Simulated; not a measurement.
Two isomers of C2H5BO2: A = `COBC=O`, B = `C=COBO`.

Calculated with an electronic-structure code (gas phase, PBE0-D4/def2-TZVP geometries, no zero-point term in ΔE). CCSD(T)/CBS is the MP2 limit (def2-TZVPP, def2-QZVPP) plus CCSD(T) − MP2 in def2-TZVPP, frozen cores. Functionals use def2-TZVPP. B3LYP here is the variant with VWN-RPA as its local correlation; programs differ in this. One conformer a species, not always the lowest.

Q: Which isomer does CCSD(T)/CBS put lower? Give the gap. (Best estimate.)

A: The calculation gave: B, by 170.4 kJ/mol.

Q: Give E(B) − E(A) in kJ/mol with B3LYP, HF/def2-TZVPP, CCSD(T)/def2-SVP, ωB97M-V, B2PLYP, BLYP-D4, PBE-D4. (Best estimate.)

A: The calculation gave: B3LYP -162.7, HF/def2-TZVPP -161.9, CCSD(T)/def2-SVP -155.2, ωB97M-V -168.9, B2PLYP -164.8, BLYP-D4 -157.6, PBE-D4 -162.0. None reverses the order clearly.

Q: Does the order hold for the free energy at 298.15 K (harmonic terms from PBE0-D4)? (Estimate.)

A: the program gave: Yes: G(B) − G(A) = -163.1 kJ/mol, for one conformer each. Modes under 60 cm⁻¹, often nearly free rotors, make the harmonic entropy too high.

Largest T1 diagnostic: 0.015.

At CCSD(T), def2-SVP lies +15.1 kJ/mol from the extrapolated value and def2-TZVPP +4.5 kJ/mol. Leaving LDA and LC-ωPBE aside and taking each functional with its dispersion term where it has one, the values, not all of them listed here, spread over 22.3 kJ/mol, from r2SCAN0-D4 to revPBE-D4. LDA lies −26.0 kJ/mol from PBE without D4.

Wall times of runs on species here (10 atoms): revPBE-D4/def2-TZVPP single point (2 runs), 2.5 to 2.8 s each; PBE0-D4/def2-TZVPP single point (2 runs), 3.2 to 3.5 s each; wB97M-V/def2-TZVPP single point (2 runs), 14 s each; CCSD(T)/def2-TZVPP single point (2 runs), 2.7 to 2.8 min each. They ran on 2 threads of Arm Neoverse V1 or Arm Neoverse V2. The hosts were shared with other jobs. The program was a development build.
